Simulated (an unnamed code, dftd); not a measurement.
Reaction: SiH2Cl2 (SMILES [SiH2](Cl)Cl) → SiH2Cl2 (parent SMILES Cl[SiH2]Cl, triplet)
Each species at its own B3LYP-D3(BJ)/def2-TZVP minimum (unnamed code).

Wanted: adiabatic triplet-singlet gap (electronic), in kJ/mol. Radicals and triplets start from unrestricted determinants; spin-orbit coupling is neglected. Cores are frozen in correlated methods. Rows without X2C or -DK are non-relativistic. CBS(X,Y): correlation extrapolated as X^-3, Hartree-Fock from the larger set. A bracket is a step between two methods taken in the basis named. Functionals run without relativity, which enters their misses. Double hybrids freeze cores in their MP2 part. '+ core + X2C': CCSD(T) terms for core correlation (cc-pwCVTZ, 1s frozen past Ne) and scalar relativity (cc-pVTZ-DK). The spin of H2Cl2Si (parent SMILES Cl[SiH2]Cl, triplet) was assumed, and the state is the lowest solution found for it.

Compared with CCSD(T)/CBS(cc-pV(T+d)Z,cc-pV(Q+d)Z) + [CCSDT(Q) - CCSD(T)]/cc-pV(D+d)Z + core + X2C (unnamed code): 453.3 kJ/mol.

Costs are rough ratios of core time, to one figure, on one kind of shared machine, summed over the single points of the molecules; atoms, geometries and frequencies are left out. The first row took roughly 20 core seconds; short runs hold start-up time.

```tsv
level	program	cost relative to the first row	difference (kJ/mol)
B3LYP-D3(BJ)/def2-TZVPD	unnamed code + dftd3	1	-39.3
CAM-B3LYP-D3(BJ)/def2-TZVPD	unnamed code + dftd3	1	-23.8
r2SCANh-D4/def2-TZVPD	unnamed code + dftd4	1	-46.6
B2PLYP-D3(BJ)/def2-TZVPD	unnamed code + dftd3	1	-19.2
B2PLYP/def2-TZVPD	unnamed code	1	-20.2
CCSDT(Q)/cc-pV(D+d)Z	unnamed code	100	-19.5
```

The dearest row costs roughly 100 times the first. Costs within a factor of two don't rank. The table holds for this case alone.
